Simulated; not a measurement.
Reaction (cleavage of the B–Si bond): `C[SiH](F)B[SiH3]` + `BO` → `BOB[SiH3]` + `C[SiH2]F`

Computed with an electronic-structure code on PBE0-D4/def2-TZVP structures; ΔE is electronic, products minus reactants. CCSD(T)/CBS is the MP2 limit (def2-TZVPP, def2-QZVPP) plus CCSD(T) − MP2 in def2-TZVPP, frozen cores. This one scheme is used for every species. DFT in def2-TZVPP. One conformer a species, not always the lowest.

`C[SiH](F)B[SiH3]`:

```xyz
13

C    -0.785    1.138    1.903
Si   -0.485    1.051    0.063
F     0.862    1.876   -0.258
B    -0.356   -0.839   -0.581
Si    1.255   -1.610   -1.491
H     0.005    0.631    2.462
H    -1.739    0.667    2.154
H    -0.819    2.180    2.230
H    -1.581    1.749   -0.671
H    -1.338   -1.515   -0.455
H     1.327   -3.097   -1.478
H     2.535   -1.065   -0.965
H     1.121   -1.167   -2.913
```

`BO`:

```xyz
5

B    -0.207    0.300   -0.211
O     0.271   -0.339    0.876
H    -0.842    1.295   -0.016
H     0.005   -0.126   -1.314
H     0.773   -1.130    0.665
```

`BOB[SiH3]`:

Cartesian coordinates in Å:
```
B -1.054 0.818 1.918
O -0.091 0.422 1.031
B -0.341 -0.076 -0.219
Si 1.190 -0.626 -1.430
H -2.210 0.740 1.610
H -0.686 1.231 2.978
H -1.489 -0.175 -0.570
H 1.029 -2.062 -1.799
H 2.534 -0.435 -0.824
H 1.118 0.163 -2.694
```

`C[SiH2]F`:

Z-matrix (Å, degrees):
```
C
Si 1 1.853
H 1 1.094 2 110.1
H 1 1.092 2 111.0 3 -119.6
H 1 1.092 2 111.1 3 119.7
F 2 1.604 1 109.4 3 179.8
H 2 1.485 1 111.5 3 61.3
H 2 1.485 1 111.5 3 -61.7
```

CCSD(T)/CBS gives -120.5 kJ/mol.

**Question.** Another level gave -116.8 kJ/mol. Which?
A. revPBE-D4/def2-TZVPP
B. r2SCANh/def2-TZVPP
C. SCS-MP2/def2-TZVPP
D. CCSD/def2-TZVPP

**Answer.** B. r2SCANh -116.8, revPBE-D4 -101.2, SCS-MP2/def2-TZVPP -130.7, CCSD/def2-TZVPP -123.2 kJ/mol.

**Question.** What do rigid-rotor, harmonic-oscillator terms from PBE0-D4/def2-TZVP frequencies (298.15 K, 1 bar) make of the CCSD(T)/CBS value? (An estimate is asked.)

**Answer.** Computed: ΔZPE = -3.3 kJ/mol, ΔH = -125.4 kJ/mol, ΔS = -4 J/(mol·K), ΔG = -124.3 kJ/mol. Modes under 50 cm⁻¹ make the entropy rough.

Largest T1 diagnostic among the species: 0.014.

At CCSD(T), def2-SVP lies −7.3 kJ/mol from the extrapolated value and def2-TZVPP −0.7 kJ/mol. From PBE to PBE0 (25 % exact exchange), in def2-TZVPP and without D4, ΔE moves by −6.5 kJ/mol. The D4 term adds +5.1 kJ/mol with B3LYP and +3.1 kJ/mol with PBE0; it sums over pairs of atoms, weighted by their polarisabilities, and B3LYP, whose exchange is more repulsive, gets the larger term.

B3LYP here is the variant with VWN-RPA as its local correlation; programs differ in this.

CCSD(T)/CBS has its own doubt, a few kJ/mol and more with outer-core shells, so smaller differences from it don't rank the levels.

Wall times of runs on species here (5 to 13 atoms): revPBE-D4/def2-TZVPP single point (4 runs), 0.55 to 2.2 s each on 2 to 4 threads; PBE0-D4/def2-TZVPP single point (4 runs), 0.65 to 3.2 s each on 2 to 4 threads; CCSD(T)/def2-SVP single point (4 runs), 0.3 to 3.1 s each on 2 to 4 threads; PBE0-D4/def2-TZVP relaxation (4 runs), 3.9 to 62 s each on 2 to 4 threads; CCSD(T)/def2-QZVPP single point, 37 s on 2 threads; PBE0-D4/def2-TZVP vibrational analysis (4 runs), 13 s to 2.1 min each on 2 to 4 threads. They ran on AMD EPYC 7R13 or Arm Neoverse V1 (where recorded). Some hosts were shared, so the times are rough. The program was a development build.
